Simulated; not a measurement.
Ideal-gas functions of FH5N2Si (`N[SiH](N)F`) at 500 K and 1 bar, from a frequency run at PBE0-D4/def2-TZVP.

Molar mass 80.14 g/mol, point group C1 (symmetry number 1), electronic degeneracy 1, moments of inertia 72.216, 82.974, 134.724 u Å². Harmonic wavenumbers (cm⁻¹, unscaled): 227, 259, 285, 344, 372, 384, 417, 733, 792, 812, 850, 903, 941, 985, 1574, 1579, 2232, 3615, 3624, 3713, 3722.

Use S(trans) = R[1.5 ln M + 2.5 ln T − 1.1517]; rotational temperatures θ = 24.2544 K / I; S(rot) = R[ln(√π/σ · √(T³/θAθBθC)) + 1.5]; for each mode x = 1.438777 ν̃/T, S = R[x/(eˣ − 1) − ln(1 − e⁻ˣ)] and H = RT x/(eˣ − 1); 1 cm⁻¹ = 0.0119627 kJ/mol; R = 8.31446 J/(mol·K).

Task: By hand: the entropy, in J/(mol·K).

Result: Translation 174.3. Rotation: θ = 0.3359, 0.2923, 0.18 K, giving 111.5. Vibration, mode by mode: 12.00, 10.95, 10.19, 8.73, 8.13, 7.89, 7.28, 3.50, 3.06, 2.92, 2.68, 2.38, 2.18, 1.97, 0.50, 0.49, 0.10, 0.00, 0.00, 0.00, 0.00, in all 85.0. Electronic 0.0. Sum 370.8 J/(mol·K).

Task: By hand: H − E and G − E in kJ/mol, counted from the electronic energy.

Result: Zero-point energy ½ × 28363 × 0.0119627 = 169.6; thermal vibration 24.8; translation, rotation and pV give 4 RT = 16.6. H − E = 211.0 kJ/mol, and G − E = 211.0 − 500 × 370.8/1000 = 25.6 kJ/mol.

Vibration gives 23 % of the entropy. The sum counts one conformer and one mirror image; others add a mixing term.

Wall-clock times of runs on this molecule (9 atoms): PBE0-D4/def2-TZVP relaxation, 27 s; PBE0-D4/def2-TZVP vibrational analysis, 1.8 min. They ran on 2 threads (processor not recorded). The program was a development build.
